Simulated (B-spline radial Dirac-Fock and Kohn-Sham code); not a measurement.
## X-ray emission lines of Ra⁷⁰⁺

System: the Ra⁷⁰⁺ ion, configuration [Ne] 3s2 3p6.

Model: Dirac-Fock ΔSCF + Breit + QED. Program: a radial atomic solver. A line energy is the difference of two single-hole energies; the list is a selection of electric-dipole transitions between resolved j subshells. No correlation.

```csv
line,energy (eV),wavelength (Å)
Kβ1 (K-M3),101128.6,0.12260
Kβ3 (K-M2),100313.0,0.12360
Kα1 (K-L3),88656.5,0.13985
Kα2 (K-L2),85563.4,0.14490
Lβ3 (L1-M3),16264.1,0.76232
Lβ4 (L1-M2),15448.5,0.80256
Lη (L2-M1),14464.9,0.85714
Lℓ (L3-M1),11371.8,1.0903
```

Values without a named source are computed, but for edge energies of neutral atoms, which are taken from tables.
